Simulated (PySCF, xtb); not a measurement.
B(H)(Me)2(PH3) (C2H10BP), SMILES CBC.P (of its parts, which are bonded in the computed structure), neutral, multiplicity 1.

Harmonic wavenumbers (cm⁻¹) from xtb 6.7.1 with GFN2-xTB at its own minimum, in rising order: 112, 147, 158, 173, 191, 272, 379, 405, 471, 756, 791, 823, 872, 953, 985, 1019, 1075, 1095, 1104, 1128, 1395, 1404, 1515, 1521, 1524, 1529, 2336, 2365, 2371, 2412, 2976, 2981, 2988, 2991, 3032, 3036.

Task: What does B3LYP-D3(BJ)/def2-SVP in PySCF 2.14.0 give at its own minimum? (Estimate from the structure and the level; the computed values follow.)

Result: 152, 167, 171, 204, 236, 283, 378, 501, 513, 751, 762, 797, 875, 967, 989, 1027, 1077, 1105, 1122, 1149, 1314, 1320, 1446, 1451, 1459, 1462, 2392, 2430, 2458, 2467, 2998, 3000, 3067, 3070, 3075, 3076. Paired by order, the mean absolute difference is 40 cm⁻¹ and the zero-point energies are 70.5 and 71.1 kcal/mol.
